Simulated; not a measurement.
Results of a calculation; reference values are marked as such.
Species: Ts0.2+. Configuration: [Rn] 5f14 6d10 7s2 7p(1/2: 2, 3/2: 2.8) (fractional occupations, a model configuration). Level of theory: Dirac Kohn-Sham, PBE, spin-unpolarised, spherical densities, finite nucleus; Fermi nuclear charge, rms radius 6.13 fm (estimated from 0.836 A^(1/3) + 0.57 fm) (a radial shooting solver on a logarithmic mesh with Libxc functionals).

Unscreened Slater integrals over Kohn-Sham orbitals (eV). Large and small components are both included.

integral,value
"F0(7p3/2,7p3/2)",7.8756
"F2(7p3/2,7p3/2)",4.2285
"F0(7p3/2,7p1/2)",9.0118
"G2(7p3/2,7p1/2)",3.7572
"F0(7p3/2,7s1/2)",9.3680
"G1(7p3/2,7s1/2)",3.6533
"F0(7p3/2,6d5/2)",9.7867
"F2(7p3/2,6d5/2)",3.0903
"G1(7p3/2,6d5/2)",1.1158
"G3(7p3/2,6d5/2)",0.94515
"F0(7p1/2,7p1/2)",11.120
"F0(7p1/2,7s1/2)",11.925
"G1(7p1/2,7s1/2)",8.0435
"F0(7p1/2,6d5/2)",13.014
"G3(7p1/2,6d5/2)",3.0131
"F0(7s1/2,7s1/2)",12.980
"F0(7s1/2,6d5/2)",14.552
"G2(7s1/2,6d5/2)",5.0895
"F0(6d5/2,6d5/2)",17.557
"F2(6d5/2,6d5/2)",9.4483
"F4(6d5/2,6d5/2)",6.4113

The run behind this took 0.2 s on one thread (processor not recorded).
